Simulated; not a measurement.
Values are calculated unless marked as measured or tabulated.
Species: Ir IV. Configuration: [Xe] 4f14 5d6. Level of theory: non-relativistic Kohn-Sham, r2SCAN, spin-polarised, spherical densities, point nucleus; open shells are filled with parallel spins first (spin-orbit coupling, left out, can overturn this in heavy ions); meta-GGA in the generalised Kohn-Sham scheme; relativity is left out, which matters for an element this heavy (a radial shooting solver on a logarithmic mesh with Libxc functionals).

Unscreened Slater integrals over Kohn-Sham orbitals (hartree). They are taken over the spin-up orbitals.

integral      value
F0(5d,5d)   0.59907
F2(5d,5d)   0.31556
F4(5d,5d)   0.21037
F0(5d,5p)   0.66620
F2(5d,5p)   0.34061
G1(5d,5p)   0.42034
G3(5d,5p)   0.26109
F0(5d,4f)   0.77026
F2(5d,4f)   0.17936
F4(5d,4f)  0.083310
G1(5d,4f)  0.058020
G3(5d,4f)  0.054983
G5(5d,4f)  0.044060
F0(5p,5p)   0.76688
F2(5p,5p)   0.41558
F0(5p,4f)   0.95037
F2(5p,4f)   0.28003
G2(5p,4f)   0.10071
G4(5p,4f)  0.086112
F0(4f,4f)    1.7551
F2(4f,4f)   0.86960
F4(4f,4f)   0.55331
F6(4f,4f)   0.40036

Derived for the open shells (J is the average intra-shell exchange parameter used in DFT+U). 5d: Racah B = F2/49 - 5 F4/441 = 0.004055 hartree, C = 35 F4/441 = 0.01670 hartree, C/B = 4.12, F4/F2 = 0.667, J = (F2 + F4)/14 = 0.03757 hartree.

Time and hardware: the calculation behind this needed 0.23 s on one thread of AMD EPYC 7R43. The host was shared with other jobs.
